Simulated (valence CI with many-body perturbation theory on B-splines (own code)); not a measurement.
## Ladder of approximations for Md³⁷⁺

Computed by configuration interaction combined with many-body perturbation theory (CI+MBPT): four valence electrons over a frozen Dirac-Fock core [Kr] 4d10 4f14, a basis of 11 s, 11 p, 9 d, 7 f, 5 g, 2 h, 1 i functions for each j, with the one-electron correlation potential Σ1 (screened to all orders), the two-electron term Σ2, the three-electron term Σ3, Breit, model QED; selected single and double excitations, second order for the rest (own B-spline code, finite nucleus).

The last digits are not significant, and no measured levels were compared; by estimate large intervals hold to a few tenths of a per cent, small ones and those within an open d or f shell to about a per cent. The list stops below the first excitations out of the core.

Each rung adds one term. CI alone is the Dirac-Coulomb CI over the frozen core; QED comes last and gives the full result, which names the levels. Energies are above (5s^2 5p1/2^2) J=0 on the same rung, in cm⁻¹.

Levels are named by their leading jj configuration (3d3/2^4 stands for four electrons in 3d with j = 3/2), which in mixed levels can hold well under half, so a name can repeat and another be missing.

| Level | CI alone |
| --- | --- |
| (5s^2 5p1/2 5p3/2) J=1 | 1043160 |
| (5s^2 5p1/2 5p3/2) J=2 | 1068560 |
| (5s 5p1/2^2 5p3/2) J=2 | 1738470 |
| (5s 5p1/2^2 5p3/2) J=1 | 1827900 |

**Question.** What do these energies become with core correlation, Breit and QED?

**Answer.** (5s^2 5p1/2 5p3/2) J=1 1043530 (+374); (5s^2 5p1/2 5p3/2) J=2 1068030 (-529); (5s 5p1/2^2 5p3/2) J=2 1738790 (+316); (5s 5p1/2^2 5p3/2) J=1 1820370 (-7530).

**Question.** How does the ionisation energy move along the ladder, and which term matters most?

**Answer.** CI alone 1452.1, + Σ1 1455.3, + Σ2 1456.4, + Σ3 1456.3, + Breit 1453.8, + QED 1453.6 eV. The largest step is Σ1, 3.2 eV. NIST lists 1430 ± 70 eV (theoretical).

Cost: the calculation behind this took 92 s of wall time on one thread of Intel Xeon Platinum 8488C (Sapphire Rapids). The host was shared with other jobs.
